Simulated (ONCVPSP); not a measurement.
How hard is this thorium (Th) ONCV potential?

- Element: Th (Z = 90)
- Generator: ONCVPSP 4.0.1
- Type: optimised norm-conserving Vanderbilt (ONCV)
- Functional: PBE
- Relativity: scalar-relativistic
- Frozen core: [Xe] 4f14 5d10
- Valence charge: 12
- Reference configuration: 6s2 6p6 6d2 7s1.5 (charge +0.5)
- Partial waves: 6s+7s: rc 2.90 bohr, ncon 5, nbas 8, qcut 5 1/bohr, 2 projectors; 6p: rc 2.45 bohr, ncon 5, nbas 8, qcut 5.3 1/bohr, 2 projectors, debl 2.2 Ha; 6d: rc 4.00 bohr, ncon 5, nbas 10, qcut 3.4 1/bohr, 1 projector; f scattering state at 0.14 Ha: rc 3.85 bohr, ncon 4, nbas 9, qcut 2.6 1/bohr, 2 projectors, debl 2.5 Ha
- Local potential: polynomial inside 2.00 bohr (lpopt 5, dvloc0 1 Ha)
- Core correction: Teter function, fcfact 2.75, rcfact 1.4

In the f channel the program set the typed energies aside and used -0.245, 2.255 Ha.

Problem. For each optimised wave give the share of its norm inside rc, the residual kinetic energy above qcut (Ha) and the cutoffs (Ha) for errors of 10, 1, 0.1 and 0.01 mHa per electron.

Solution.

| wave | norm inside rc | residual KE | 10 mHa | 1 mHa | 0.1 mHa | 0.01 mHa |
| --- | --- | --- | --- | --- | --- | --- |
| 6s | 0.989 | 1.5e-06 | 6.2 | 8.5 | 10.2 | 11.5 |
| 7s | 0.199 | 2.9e-06 | 5.3 | 8.3 | 10.3 | 11.7 |
| 6p | 0.835 | 7.3e-05 | 8.4 | 11.3 | 14.1 | 30.1 |
| p projector 2 | 0.141 | 2.0e-04 | 8.9 | 12.3 | 16.1 | 33.8 |
| 6d | 0.817 | 7.4e-06 | 3.1 | 4.1 | 5.0 | 5.8 |
| f projector 1 | 0.983 | 1.4e-01 | 19.5 | 23.8 | 31.5 | 50.9 |
| f projector 2 | 0.267 | 2.0e-01 | 20.3 | 29.5 | 37.1 | 54.5 |

The occupied waves need 11 Ha and 14 Ha for 1 and 0.1 mHa. The cutoffs count occupied waves only; projector 2 of the f channel, the hardest unoccupied one, needs 29 Ha at the loose tolerance. Note: no bound ghost flagged; GHOST(+) flagged for f at 65.9 eV.

Time and hardware: the ONCVPSP run behind this took 12 s (wall time) on one thread (processor not recorded).
